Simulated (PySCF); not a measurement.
Input of a run (PBE0-D3(BJ)/def2-SVP geometry optimisation, gas phase (PySCF 2.14.0)), started from a GFN2-xTB structure with every atom displaced at random (by about 0.01 Å):
```
{"job": {"xc": "PBE0", "basis": "def2-SVP", "d3": "d3bj", "grid": 1, "shake": 0.01, "kind": "geom"}, "charge": 0, "multiplicity": 1}
B     -1.417790    -0.993960     0.769840
C     -0.959830     0.018290    -0.302010
C     -0.387680     1.359330     0.056210
C      0.574940     0.486630    -0.257450
B      1.950100    -0.008420    -0.486980
Cl     2.254970    -1.496080    -1.272620
Cl     3.292250     0.950180     0.076970
H     -2.240560    -1.753910     0.496590
H     -0.980040    -0.918270     1.859160
H     -1.390660    -0.019580    -1.288670
H     -0.657590     2.349950     0.333290
```

Output (energies in Eh, forces in Eh/bohr):
```
step   0  E = -1085.89012659  max force = 0.070065
step   1  E = -1085.89610596  max force = 0.018860
step   2  E = -1085.89706870  max force = 0.008971
step   3  E = -1085.89768228  max force = 0.008734
step   4  E = -1085.89792596  max force = 0.003530
step   5  E = -1085.89800427  max force = 0.002153
step   6  E = -1085.89802433  max force = 0.000837
step   7  E = -1085.89803162  max force = 0.000636
step   8  E = -1085.89803077  max force = 0.000542
step   9  E = -1085.89803191  max force = 0.000431
optimisation converged
```

**Question.** Summarise the run.

**Answer.** The energy falls by 5.0 kcal/mol over 10 energy and gradient evaluations, the largest force component goes from 0.0701 to 4.3e-04 Eh/bohr, and the atoms move by 0.085 Å rms after alignment. The bond that changes most is B1–H8 (three-coordinate boron to B–H hydrogen), which lengthens by 0.057 Å. Bonds longer at the end by more than 0.005 Å: 8 of 11; shorter: 3. Among the angles that change most is C3–C4–B5, from 157.6° to 154.4°. The energy never rose by more than 1e-6 Eh on the way. The first step brought 76 % of the lowering.

**Question.** What are the final bond lengths?

**Answer.** B1–C2 1.536 Å, C2–C3 1.508 Å, C3=C4 1.295 Å, C4–B5 1.521 Å, B5–Cl6 1.747 Å, B5–Cl7 1.749 Å, C2–C4 1.572 Å, B1–H8 1.210 Å, B1–H9 1.211 Å, C2–H10 1.101 Å, C3–H11 1.088 Å. Numbering counts from 1 in the input's order; the species is `B[C@H]1C=C1B(Cl)Cl`.

The run used 126 basis functions and 67 SCF cycles in all. The run took 64 s on an Arm Neoverse V1 with one thread, shared host with 32 logical CPUs at a one-minute load of 34, and the process peaked at 0.52 GiB of memory.

Stationary, but not proved a minimum. One conformer, not necessarily the lowest.

Shape of the structure used: `[BH2:1][C@H:2]1[CH:3]=[C:4]1[B:5]([Cl:6])[Cl:7]`: C3–C4–B5–Cl6 -171°.
